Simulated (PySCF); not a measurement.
**Fr⁴⁷⁺: ionisation energy**

Fr⁴⁷⁺ [Kr] 4d4 (5D) → Fr⁴⁸⁺ [Kr] 4d3 (4F), as a difference of total energies. Calculation: PySCF 2.14, in an even-tempered Gaussian basis (18 s from 5.9 bohr⁻², ratio 2.5; 14 p from 7.6 bohr⁻², ratio 2.5; 8 d from 7.6 bohr⁻², ratio 2.5; 4 f from 33 bohr⁻², ratio 2.7; 3 g from 49 bohr⁻², ratio 2.7); the spin-free X2C one-electron Hamiltonian (Gaussian nucleus). The calculations carry no spin-orbit coupling.

| method | ionisation energy (eV) |
| --- | --- |
| UHF | 2543.4 |
| TPSS | 2543.9 |
| BP86 | 2544.5 |

Spin-orbit coupling is strong in these open shells (close to jj coupling). The scalar numbers leave it out and a first-order estimate fails, so it can dominate the gap to the real levels.

Breit and QED terms and the two-electron picture change are absent.

For comparison: 2564 ± 4 eV (theoretical estimate listed by NIST; NIST Atomic Spectra Database, ionization energies).
